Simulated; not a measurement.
Someone proposes this structure and relaxes it. CH5, start shape: pentagonal planar.

```xyz
6

C      0.0000     0.0000     0.0000
H      1.0460     0.0000     0.0000
H      0.3232     0.9948     0.0000
H     -0.8462     0.6148     0.0000
H     -0.8462    -0.6148     0.0000
H      0.3232    -0.9948     0.0000
```
Charge 0, spin multiplicity 2.

**Question.** What does the optimisation end at, by frozen-core CCSD(T)/def2-TZVP, unrestricted as run?

**Answer.** After 29 energy evaluations the energy has fallen by 226.7 kcal/mol and it ends as separated CH3 + H2 (closest contact H5···H6 3.3 Å). Against the intended bonding: No longer counted as bonds: C1–H4 (1.05 → 3.85 Å), C1–H5 (1.05 → 3.85 Å). Newly counted as bonds: H4–H5 (1.23 → 0.74 Å). The end point (C2v): saddle of order 2, 68i, 64i cm⁻¹. The lowest imaginary mode moves mainly H4, H5.
Pushed off the saddle, the structure relaxes by a further 0.04 kcal/mol and now the bonds are those of the previous point, in a shape that is trigonal planar (now against before: another conformation or arrangement). The end point (Cs): probably a shallow saddle point (56i cm⁻¹, 14i cm⁻¹; another run reaches a lower structure with the same bonds). The lowest imaginary mode moves mainly H5, H2, H3, H6, H4.
Pushed off the saddle, the structure relaxes by a further 0.06 kcal/mol and now the bonds are those of the previous point, in a shape that is trigonal planar (now against before: another conformation or arrangement). The end point (C1): very flat minimum (lowest mode 18 cm⁻¹; its symmetry is not resolved).

Final geometry:
```xyz
6

C      1.2481    -0.0202    -0.0596
H      2.0326     0.0533     0.6803
H      0.8493     0.8753    -0.5153
H     -2.8635     0.0847     0.0915
H     -2.1413     0.0707     0.2647
H      0.8706    -0.9898    -0.3527
```

Another start of this set ends 3.49 kcal/mol lower at this level (CH4 + H, closest contact H···H 3.82 Å; C3v). At the end point <S²> of the reference = 0.76. Which piece holds the spin is not read from the run. At the end point: Distances between the pieces and their soft modes are only loosely converged. Bonds are judged by distance (1.2 times the sum of covalent radii, 1.32 for bridging hydrogen, 1.5 where pieces are held stiffly; atoms across a flat four-ring of two O, N, S or halogen bridges, and doubly bridged s-block atoms, are not joined).
